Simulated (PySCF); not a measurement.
Someone meant to run B3LYP/def2-SVPD, TDA run with PySCF on hydrogen bromide (HBr), singlet, at a GFN2-xTB geometry.

The PySCF input:
```python
from pyscf import gto, scf, dft, tdscf

mol = gto.Mole()
mol.atom = '''
    Br   -0.000000   -0.000000   -0.038933
    H     0.000000    0.000000    1.362660
'''
mol.basis = 'def2-svpd'
mol.charge = 0
mol.spin = 0
mol.verbose = 3
mol.build()

mf = dft.RKS(mol)
mf.xc = 'b3lyp'
mf.kernel()
td = mf.TDDFT_TDA()
td.nstates = 5
td.kernel()
td.analyze()
```

What the program printed (banner, timings and long lists left out):

```
converged SCF energy = -2574.47903565227
Traceback (most recent call last):
  File "input.py", line 17, in <module>
  File "site-packages/pyscf/scf/hf.py", line 1813, in __getattr__
AttributeError: 'RKS' object has no attribute 'TDDFT_TDA'
```

### Question
Why isn't this the intended calculation, and what should change?

### Answer
The class name is misspelt. The run stops with an error: `AttributeError: 'RKS' object has no attribute 'TDDFT_TDA'`. Mend: TDA.
```diff
 mf.kernel()
-td = mf.TDDFT_TDA()
+td = mf.TDA()
 td.nstates = 5
```
The mended run converges to -2574.47904 Eh.
